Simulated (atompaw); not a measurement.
# barium: PAW (atompaw) pseudisation with PBE, scalar-relativistic reference atom.

```json
{
  "Element": "barium (Ba)",
  "Generator": "atompaw 4.2.0.5",
  "Type": "PAW",
  "Functional": "PBE",
  "Relativity": "scalar-relativistic",
  "Frozen core": "[Kr] 4d10",
  "Valence charge": "10",
  "Reference configuration": "5s2 5p6 5d0 6s2 6p0",
  "Partial waves": "5s (bound); 6s (bound); 5p (bound); 6p (bound, empty); 5d (bound, empty); 5d channel at 2.15 Ry; 4f channel at 0.2 Ry",
  "Local potential": "ultrasoft scheme with l = 4 at -0.5 Ry, radius 2.75 bohr",
  "Core correction": "smooth core density matched at 2.95 bohr",
  "Augmentation charge": "besselshape compensation charge, radius 2.90 bohr; PAW radius 3.00 bohr; waves and projectors: bloechl"
}
```

All-electron outer shells of the reference configuration (PBE, scalar-relativistic, ld1.x):

```json
{"shell": "4p", "level (eV)": "-181.00", "outermost node (bohr)": "0.35", "outermost maximum (bohr)": "0.65"}
{"shell": "4d", "level (eV)": "-89.68", "outermost node (bohr)": "0.32", "outermost maximum (bohr)": "0.70"}
{"shell": "5s", "level (eV)": "-33.67", "outermost node (bohr)": "0.80", "outermost maximum (bohr)": "1.47"}
{"shell": "5p", "level (eV)": "-18.74", "outermost node (bohr)": "0.86", "outermost maximum (bohr)": "1.67"}
{"shell": "6s", "level (eV)": "-3.23", "outermost node (bohr)": "1.97", "outermost maximum (bohr)": "4.16"}
{"shell": "5d", "level (eV)": "-2.02", "outermost node (bohr)": "1.00", "outermost maximum (bohr)": "2.49"}
{"shell": "6p", "level (eV)": "-1.24", "outermost node (bohr)": "2.36", "outermost maximum (bohr)": "5.40"}
```

Estimate the cutoffs (Ry, on a coarse ladder) from which the occupation-weighted sum of valence levels, in a spherical-Bessel basis at the reference potential, stays within 10 and 1 mRy of its value at 400 Ry.

15 Ry and 18 Ry.

What does a ghost test show?

No extra level below or beside the all-electron valence levels (s, p, d, f tested).

Is the overlap operator S = 1 + Σ q|β⟩⟨β| positive definite (Bessel basis up to 400 Ry)?

Yes: its lowest eigenvalue is 0.40 (s channel).

Which valence shell sets the plane-wave cutoff?

5p: its level needs 15 Ry to come within 1 mRy, against 10 Ry for 5s.

The atompaw run behind this took 8.9 s of wall time on one thread (processor not recorded).
